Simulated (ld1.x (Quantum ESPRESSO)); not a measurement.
How hard is this Tc RRKJ potential?

| Item | Value |
| --- | --- |
| Element | Tc (Z = 43) |
| Generator | ld1.x (Quantum ESPRESSO) 7.5 |
| Type | norm-conserving RRKJ (Kleinman–Bylander form) |
| Functional | BLYP |
| Relativity | scalar-relativistic |
| Frozen core | [Ar] 3d10 |
| Valence charge | 15 |
| Reference configuration | 4s2 4p6 4d5 5s1.5 5p0 (charge +0.5) |
| Partial waves | 4p (bound): rc 1.40 bohr; 4d (bound): rc 2.05 bohr; 4s (bound): rc 1.15 bohr |
| Local potential | the s channel |
| Core correction | a·sin(br)/r model core, default radius (core density twice the valence density) |
| rho0 | 0.02 |

Occupied shells without a wave of their own: 5s. They enter only through the test configuration that unscreens the potential, and ld1.x also counts them in the model core charge.

The pseudo-atom Hamiltonian at the reference potential is diagonalised in spherical Bessel functions j_l(qr) that vanish at 20 bohr, with q² up to the cutoff. All-electron valence levels (Ry): 4p -3.5869, 5p -0.2934, 4d -0.7411, 4s -5.6489, 5s -0.5946.

**Question.** How do the lowest levels (Ry) of each channel move with the cutoff, and are there ghosts?

**Answer.**

```json
{"cutoff (Ry)": "8", "p #1": "-2.7073", "p #2": "-0.2258", "p #3": "-0.0366", "d #1": "-0.2460", "d #2": "-0.0276", "s #1": "-4.7589", "s #2": "-0.5079", "f #1": "0.0241", "Σ f·Δε (mRy)": "9675.0"}
{"cutoff (Ry)": "12", "p #1": "-3.2496", "p #2": "-0.2646", "p #3": "-0.0457", "d #1": "-0.4086", "d #2": "-0.0391", "s #1": "-4.8116", "s #2": "-0.5102", "f #1": "0.0241", "Σ f·Δε (mRy)": "5499.6"}
{"cutoff (Ry)": "21", "p #1": "-3.4958", "p #2": "-0.2907", "p #3": "-0.0511", "d #1": "-0.6708", "d #2": "-0.0489", "s #1": "-5.2324", "s #2": "-0.5469", "f #1": "0.0241", "Σ f·Δε (mRy)": "1814.9"}
{"cutoff (Ry)": "30", "p #1": "-3.5036", "p #2": "-0.2918", "p #3": "-0.0514", "d #1": "-0.7329", "d #2": "-0.0506", "s #1": "-5.4920", "s #2": "-0.5784", "f #1": "0.0240", "Σ f·Δε (mRy)": "891.4"}
{"cutoff (Ry)": "45", "p #1": "-3.5568", "p #2": "-0.2939", "p #3": "-0.0517", "d #1": "-0.7411", "d #2": "-0.0509", "s #1": "-5.6089", "s #2": "-0.5980", "f #1": "0.0240", "Σ f·Δε (mRy)": "267.3"}
{"cutoff (Ry)": "55", "p #1": "-3.5765", "p #2": "-0.2951", "p #3": "-0.0520", "d #1": "-0.7411", "d #2": "-0.0509", "s #1": "-5.6106", "s #2": "-0.5988", "f #1": "0.0240", "Σ f·Δε (mRy)": "144.8"}
{"cutoff (Ry)": "70", "p #1": "-3.5860", "p #2": "-0.2958", "p #3": "-0.0521", "d #1": "-0.7411", "d #2": "-0.0509", "s #1": "-5.6227", "s #2": "-0.5994", "f #1": "0.0240", "Σ f·Δε (mRy)": "62.4"}
{"cutoff (Ry)": "100", "p #1": "-3.5867", "p #2": "-0.2960", "p #3": "-0.0522", "d #1": "-0.7411", "d #2": "-0.0509", "s #1": "-5.6452", "s #2": "-0.6018", "f #1": "0.0240", "Σ f·Δε (mRy)": "9.5"}
{"cutoff (Ry)": "120", "p #1": "-3.5869", "p #2": "-0.2960", "p #3": "-0.0522", "d #1": "-0.7411", "d #2": "-0.0509", "s #1": "-5.6474", "s #2": "-0.6022", "f #1": "0.0240", "Σ f·Δε (mRy)": "3.6"}
{"cutoff (Ry)": "180", "p #1": "-3.5869", "p #2": "-0.2960", "p #3": "-0.0522", "d #1": "-0.7411", "d #2": "-0.0509", "s #1": "-5.6486", "s #2": "-0.6023", "f #1": "0.0240", "Σ f·Δε (mRy)": "0.8"}
{"cutoff (Ry)": "230", "p #1": "-3.5869", "p #2": "-0.2960", "p #3": "-0.0522", "d #1": "-0.7411", "d #2": "-0.0509", "s #1": "-5.6489", "s #2": "-0.6024", "f #1": "0.0240", "Σ f·Δε (mRy)": "0.1"}
{"cutoff (Ry)": "400", "p #1": "-3.5869", "p #2": "-0.2960", "p #3": "-0.0522", "d #1": "-0.7411", "d #2": "-0.0509", "s #1": "-5.6489", "s #2": "-0.6024", "f #1": "0.0240", "Σ f·Δε (mRy)": "0.0"}
```

Result: no extra level below or beside the all-electron valence levels (p, d, s, f tested); 10 mRy is reached at 100 Ry and 1 mRy at 180 Ry.

ld1.x takes every shell without a wave as core, so the model core holds the 5s electrons as well and exchange and correlation see them twice. This cancels in the reference configuration, but the file is broken for other ones, and its errors say nothing about a proper core correction. Its largest configuration-test error is -658 meV.

Cost: the calculation behind this took 1.3 s of wall time on one thread (processor not recorded).
